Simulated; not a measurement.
Correlation energies from several functionals, in hartree. Species: Lr+ [Rn] 5f14 7s2; Fr [Rn] 7s1; Mc [Rn] 5f14 6d10 7s2 7p3. Method: non-relativistic Kohn-Sham, LDA (Slater exchange, Perdew-Wang correlation), spin-polarised, spherical densities, point nucleus; computed with a radial shooting solver on a logarithmic mesh with Libxc functionals. Every spin shell is full or empty, so the densities are truly spherical. Functionals are evaluated on that one density, not self-consistently.

functional	Lr+	Fr	Mc
PW92	-11.049	-9.0785	-12.518
VWN5	-11.092	-9.1144	-12.566
Wigner	-5.5409	-4.6672	-6.1793
PBE	-6.6548	-5.3673	-7.6173
LYP	-5.6821	-4.7048	-6.3915
P86	-7.4505	-6.0360	-8.5151
OP (B88)	-5.5968	-4.6139	-6.3068
r2SCAN	-6.7368	-5.4215	-7.6740

Run times: 3 timed runs behind this took 0.28 to 0.34 s of wall time each, on one thread (processor not recorded).
